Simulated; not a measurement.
Results of a calculation; reference values are marked as such.
Question: The actinium ion Ac3+, 86 electrons, occupied as [Rn]. Level of theory: scalar-relativistic Kohn-Sham, Slater X-alpha with alpha = 0.997, spin-polarised, spherical densities, finite nucleus; Fermi nuclear charge, rms radius 5.6697 fm (a radial shooting solver on a logarithmic mesh with Libxc functionals). Some entries of the table are withheld. Estimate them.

orbital  occ.  eigenvalue (Ry)  <1/r> (bohr^-1)
1s          2              (1)            115.8
2s          2        -1465.118            27.32
2p          6        -1233.311            23.23
3s          2        -368.6134            10.11
3p          6              (2)              (3)
3d         10              (4)            8.341
4s          2        -93.90465            4.410
4p          6        -72.50865            3.915
4d         10        -49.92121            3.541
4f         14        -25.57160            3.198
5s          2        -21.93845            1.968
5p          6        -15.39692              (5)
5d         10         -8.24980            1.405
6s          2         -4.99290           0.8487
6p          6         -3.36504           0.6965

Answer: 
(1) 1s eigenvalue (Ry): -7895.726
(2) 3p eigenvalue (Ry): -303.5270
(3) 3p <1/r> (bohr^-1): 8.951
(4) 3d eigenvalue (Ry): -244.0051
(5) 5p <1/r> (bohr^-1): 1.706

Timing: the run behind this needed 0.35 s of wall time on one thread (processor not recorded).
